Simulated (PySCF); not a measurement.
Members of one series of related molecules.

All values: CAM-B3LYP/def2-SVPD (PySCF) at PBE0-D3(BJ)/def2-SVP geometries, gas phase, one conformer each. Core orbitals are frozen in the response; Δα² is half the sum of the squared differences of the principal polarisabilities.

(1) Rank by HOMO energy, lowest first.
A. `c1oc(cc1)C[S@@+](C)[AlH3-]`
B. `C[S@+]([AlH3-])CS(C)(=O)=O`
C. `O([SiH3])C[S@@+]([AlH3-])C`
D. `CCCC[S@@+](C)[AlH3-]`

(2) Rank by polarisability anisotropy Δα, lowest first.
A. `[CH3:1][S@+:2]([AlH3-:3])[CH2:4][S:5]([CH3:6])(=[O:7])=[O:8]` with C1–S2–C4–S5 -73°, S2–C4–S5–C6 -172°
B. `[CH3:1][C:2](=[O:3])[O:4][CH2:5][S@@+:6]([CH3:7])[AlH3-:8]` with C1–C2–O4–C5 170°, C2–O4–C5–S6 -126°, O4–C5–S6–C7 -63°
C. `[CH3:1][S@@+:2]([AlH3-:3])[CH2:4][c:5]1[cH:6][cH:7][cH:8][o:9]1` with C1–S2–C4–C5 -62°, S2–C4–C5–C6 93°
D. `[CH3:1][CH2:2][CH2:3][CH2:4][S@@+:5]([CH3:6])[AlH3-:7]` with C1–C2–C3–C4 180°, C2–C3–C4–S5 -179°, C3–C4–S5–C6 -178°

## Answers

(1) B (-9.30 eV), C (-9.06 eV), D (-8.93 eV), A (-8.13 eV).

(2) B (2.71 Å³), C (4.29 Å³), D (4.79 Å³), A (5.12 Å³).

All values together:

| SMILES | formula | μ (D) | HOMO (eV) | LUMO (eV) | α (Å³) | Δα (Å³) | electrons | α per electron (Å³) | ΔSCF removal energy (eV) |
| --- | --- | --- | --- | --- | --- | --- | --- | --- | --- |
| C[S@@+]([AlH3-])Cc1ccco1 | C6H11AlOS | 5.17 | -8.13 | 0.38 | 18.53 | 4.29 | 84 | 0.221 | 8.76 |
| CC(=O)OC[S@@+](C)[AlH3-] | C4H11AlO2S | 4.74 | -9.06 | 0.60 | 16.15 | 2.71 | 80 | 0.202 | – |
| C[S@+]([AlH3-])CO[SiH3] | C2H11AlOSSi | 4.19 | -9.06 | 0.53 | 16.41 | 4.80 | 74 | 0.222 | – |
| C[S@+]([AlH3-])CS(C)(=O)=O | C3H11AlO2S2 | 3.65 | -9.30 | 0.38 | 17.57 | 5.12 | 90 | 0.195 | 10.16 |
| CCCC[S@@+](C)[AlH3-] | C5H15AlS | 4.71 | -8.93 | 0.82 | 17.43 | 4.79 | 74 | 0.236 | – |

Conformers: `[CH3:1][S@@+:2]([AlH3-:3])[CH2:4][c:5]1[cH:6][cH:7][cH:8][o:9]1` with C1–S2–C4–C5 -62°, S2–C4–C5–C6 93°; `[CH3:1][C:2](=[O:3])[O:4][CH2:5][S@@+:6]([CH3:7])[AlH3-:8]` with C1–C2–O4–C5 170°, C2–O4–C5–S6 -126°, O4–C5–S6–C7 -63°; `[CH3:1][S@+:2]([AlH3-:3])[CH2:4][O:5][SiH3:6]` with C1–S2–C4–O5 -64°, S2–C4–O5–Si6 -64°; `[CH3:1][S@+:2]([AlH3-:3])[CH2:4][S:5]([CH3:6])(=[O:7])=[O:8]` with C1–S2–C4–S5 -73°, S2–C4–S5–C6 -172°; `[CH3:1][CH2:2][CH2:3][CH2:4][S@@+:5]([CH3:6])[AlH3-:7]` with C1–C2–C3–C4 180°, C2–C3–C4–S5 -179°, C3–C4–S5–C6 -178°.

A dash marks a removal energy that wasn't run or isn't settled.

Cost: 5 timed runs behind this (TDDFT CAM-B3LYP/def2-SVPD; inputs of 17 to 22 atoms) needed 6.1 to 11 min of wall time each (median 10 min), on one thread of Arm Neoverse V1. The hosts were shared with other jobs, which can slow a run.
